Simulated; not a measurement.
BCl2(NCO) (BCNCl₂O). The state is a singlet with charge 0. Geometry r2SCAN-D4/def2-SVP; atoms count from 1.

Cartesian coordinates in Å:
```
B -0.791 -0.353 0.500
Cl -1.835 -1.541 -0.267
Cl -1.157 0.195 2.129
N 0.324 0.153 -0.181
C 1.269 0.569 -0.795
O 2.190 0.978 -1.387
```

Question: Estimate the Mulliken populations from the PBE0/def2-TZVP orbitals of the program.

Answer: 
```json
{"atom": "B1", "charge (e)": "0.14"}
{"atom": "Cl2", "charge (e)": "-0.10"}
{"atom": "Cl3", "charge (e)": "-0.10"}
{"atom": "N4", "charge (e)": "-0.03"}
{"atom": "C5", "charge (e)": "0.29"}
{"atom": "O6", "charge (e)": "-0.20"}
```
Mulliken values and Mayer orders depend strongly on the basis.

Question: And the Mayer bond orders between bonded heavy atoms (over 0.3)?

Answer: B1–Cl2 1.33 (1.76 Å); B1–Cl3 1.33 (1.76 Å); B1–N4 1.24 (1.40 Å); N4–C5 2.09 (1.20 Å); C5–O6 2.13 (1.17 Å).
